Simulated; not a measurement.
System: C₆H₁₃, net charge 0, doublet state. It need not be the lowest isomer of its formula. 
Geometry from a B3LYP-D3(BJ)/def2-TZVP optimisation:
```
C
C 1 1.4910
H 2 1.0924 1 111.79
H 2 1.0935 3 108.30 1 123.32
H 2 1.1027 3 106.75 4 113.87
C 1 1.4914 2 117.58 3 167.36
H 6 1.0909 1 112.67 2 -160.22
H 6 1.0925 7 107.99 1 -123.09
H 6 1.1027 7 106.59 8 -113.86
C 1 1.5036 2 118.10 3 -34.43
H 10 1.0963 1 107.00 2 37.68
C 10 1.5315 11 107.49 1 -122.59
H 12 1.0914 10 111.26 11 65.29
H 12 1.0918 13 108.15 10 121.40
H 12 1.0919 13 108.02 14 115.90
C 10 1.5437 11 106.87 1 119.11
H 16 1.0911 10 111.34 11 -60.28
H 16 1.0925 17 108.05 10 121.69
H 16 1.0926 17 108.01 18 116.42
```
Charge 0, spin multiplicity 2.

Total electronic energies in hartree. Cores are frozen in the correlated levels unless marked. UHF or UKS for open shells. No spin-orbit coupling. No relativistic terms. Basis-set limits of correlation are two-point, X^-3; Hartree-Fock from the larger set. [CCSD(T)-MP2]/basis is that difference in the basis named.

```
level                                                     program  energy (Eh)
-------------------------------------------------  --------------  -----------
SVWN5/def2-TZVPD                                          unnamed          [?]
revPBE-D4/def2-TZVPD                              unnamed + dftd4   -236.47129
revPBE/def2-TZVPD                                         unnamed   -236.42250
r2SCAN/def2-TZVPD                                         unnamed   -236.35215
B3LYP-D3(BJ)/def2-TZVPD                           unnamed + dftd3   -236.54033
PBE0/def2-SVP                                             unnamed   -235.95616
PBE0-D4/def2-TZVPD                                unnamed + dftd4          [?]
BHLYP/def2-TZVPD                                          unnamed   -236.34706
r2SCAN0-D4/def2-TZVPD                             unnamed + dftd4   -236.34166
CAM-B3LYP-D4/def2-TZVPD                           unnamed + dftd4          [?]
LC-wPBE-D4/def2-TZVPD                             unnamed + dftd4   -236.37621
B2GP-PLYP-D4/def2-TZVPD                           unnamed + dftd4   -236.21511
B2PLYP-D4/def2-TZVPD                              unnamed + dftd4   -236.26703
PBE-QIDH/def2-TZVPD                                       unnamed   -236.16476
MP2/6-31G                                                 unnamed   -235.18005
MP2/6-31G*                                                unnamed   -235.50803
SCS-MP2/6-31G                                             unnamed   -235.18833
SCS-MP2/cc-pVTZ                                           unnamed   -235.86425
SCS-MP2/cc-pwCVTZ                                         unnamed   -235.87823
CCSD/6-31G*                                               unnamed   -235.58669
CCSD/cc-pwCVTZ                                            unnamed   -235.93870
CCSD(T)/cc-pVDZ                                           unnamed   -235.71787
RI-MP2/CBS(cc-pVTZ,cc-pVQZ)+[CCSD(T)-MP2]/cc-pVTZ         unnamed    -236.0947
```

Question: Complete the blanks.

Answer: 
- SVWN5/def2-TZVPD, energy (Eh): -234.24375
- PBE0-D4/def2-TZVPD, energy (Eh): -236.21782
- CAM-B3LYP-D4/def2-TZVPD, energy (Eh): -236.36993
